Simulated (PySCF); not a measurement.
F$_{2}$Zn, singlet, at a GFN2-xTB geometry (such geometries of metal compounds can be far from the true shape).

Input for PySCF:
```python
from pyscf import gto, scf, dft

mol = gto.Mole()
mol.atom = '''
    Zn    0.11178456    0.21961568    0.22606771
    F    -0.39394830    0.70092960   -1.31061117
    F     0.02133311   -1.43298187    0.55705213
'''
mol.basis = '6-31g'
mol.verbose = 4
mol.build()

mf = dft.RKS(mol)
mf.xc = 'mn15'
mf.kernel()
mf.analyze()
```

Task: What does this run give for the nuclear repulsion energy, number of basis functions, dipole moment, total energy?

Result: 
```
Item                                 Value
-------------------------  ---------------
nuclear repulsion energy       184.2580 Eh
number of basis functions               45
dipole moment                       4.73 D
total energy               -1978.840178 Ha
```
